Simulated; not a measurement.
BEt2(iBu) (C₈H₁₉B), relaxed as a singlet with RKS r2SCAN-D4/def2-SVP, starting from the GFN2-xTB geometry. Force threshold 0.03 eV/Å.

Start:

```xyz
28

B     0.355    0.209   -0.310
C    -0.068    1.421   -1.243
C     0.872    1.546   -2.453
H    -0.013    2.363   -0.688
H    -1.089    1.336   -1.620
H     0.589    2.393   -3.075
H     1.900    1.685   -2.132
H     0.824    0.646   -3.061
C     1.766    0.263    0.418
C     2.745   -0.800   -0.104
H     1.642    0.086    1.490
H     2.244    1.240    0.319
H     3.700   -0.728    0.412
H     2.348   -1.800    0.049
H     2.921   -0.665   -1.169
C    -0.572   -1.074   -0.176
C    -1.670   -1.003    0.910
C    -2.663    0.124    0.642
C    -1.066   -0.848    2.303
H     0.023   -1.964    0.042
H    -1.081   -1.262   -1.126
H    -2.220   -1.953    0.884
H    -2.169    1.089    0.709
H    -3.469    0.097    1.372
H    -3.098    0.026   -0.350
H    -0.588    0.123    2.402
H    -0.323   -1.621    2.490
H    -1.841   -0.929    3.063
```

Q: Estimate the energy that the relaxation releases and the steps that it takes.

A: 0.12 eV, in 19 steps; 67 s on 4 threads of AMD EPYC 7B13 on a shared host. The force fell under the threshold at step 18, but the optimiser went on. No frequencies were taken in this run, so the end may be a saddle point.

Q: Does the start keep its bonding?

A: By distances, no bond broke or formed. The bond that changes most is C2–H4, from 1.09 to 1.11 Å (atoms count from 1).

Q: Predict the relaxed structure.

A: 
```xyz
28

B     0.3893   -0.0073   -0.3034
C    -0.0571    1.1633   -1.2659
C     1.0125    1.8146   -2.1495
H    -0.4276    1.9262   -0.5427
H    -0.9458    0.8965   -1.8647
H     0.6341    2.7132   -2.6629
H     1.8973    2.1179   -1.5670
H     1.3613    1.1200   -2.9312
C     1.8250    0.0144    0.3596
C     2.7637   -0.8492   -0.5085
H     1.7956   -0.4163    1.3768
H     2.2480    1.0312    0.4449
H     3.7764   -0.9083   -0.0774
H     2.3895   -1.8822   -0.6054
H     2.8666   -0.4420   -1.5276
C    -0.5733   -1.2322    0.0039
C    -1.6988   -0.9439    1.0347
C    -2.7681    0.0096    0.5000
C    -1.1355   -0.4366    2.3638
H     0.0182   -2.0829    0.3915
H    -1.0547   -1.5768   -0.9314
H    -2.2000   -1.9103    1.2361
H    -2.3679    1.0244    0.3412
H    -3.6049    0.0957    1.2126
H    -3.1787   -0.3410   -0.4608
H    -0.6596    0.5534    2.2448
H    -0.3742   -1.1223    2.7697
H    -1.9312   -0.3295    3.1190
```
Bond lengths: 5 × C–C 1.53 to 1.55 Å; 3 × B–C 1.58 to 1.59 Å; 19 × C–H 1.10 to 1.11 Å.
